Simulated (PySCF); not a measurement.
1-fluoro-1-methylcyclopropane (C4H7F), SMILES C1CC1(C)F. Atoms are numbered in the order given.

```xyz
12

C      0.8048     1.3824     0.0000
C     -0.0591     0.1501     0.0000
F     -1.4047     0.4765     0.0000
C      0.3015    -1.0927    -0.7624
C      0.3015    -1.0927     0.7624
H      0.6013     1.9991    -0.8990
H      1.8778     1.1103     0.0000
H      0.6013     1.9991     0.8990
H     -0.5280    -1.6153    -1.2628
H      1.2629    -1.1247    -1.2991
H     -0.5280    -1.6153     1.2628
H      1.2629    -1.1247     1.2991
```

The structure is a stationary point at PBE-D3(BJ)/def2-SVP.

Method: HF/def2-TZVP in PySCF.

ESP charges are fitted to the potential on shells at 1.4 to 2.0 van der Waals radii. Atomic charges (e):

```csv
atom,meta-Löwdin,ESP fit,IAO
C1,-0.28,-0.78,-0.36
C2,0.36,0.57,0.36
F3,-0.37,-0.30,-0.37
C4,-0.22,-0.38,-0.28
C5,-0.22,-0.38,-0.28
H6,0.10,0.21,0.13
H7,0.10,0.22,0.13
H8,0.10,0.21,0.13
H9,0.12,0.16,0.14
H10,0.10,0.15,0.13
H11,0.12,0.16,0.14
H12,0.10,0.15,0.13
```

Question: Give the Mayer and Wiberg (Löwdin basis) orders of the bonds. (An estimate is asked for; the answer gives what the named calculation found.)

Answer: 
| bond | Mayer | Wiberg |
|---|---|---|
| C1–C2 | 0.98 | 1.23 |
| C2–F3 | 0.91 | 1.54 |
| C2–C4 | 0.97 | 1.20 |
| C2–C5 | 0.97 | 1.20 |
| C4–C5 | 0.98 | 1.25 |
| C1–H6 | 0.98 | 0.90 |
| C1–H7 | 0.98 | 0.90 |
| C1–H8 | 0.98 | 0.90 |
| C4–H9 | 0.97 | 0.87 |
| C4–H10 | 0.96 | 0.88 |
| C5–H11 | 0.97 | 0.87 |
| C5–H12 | 0.96 | 0.88 |
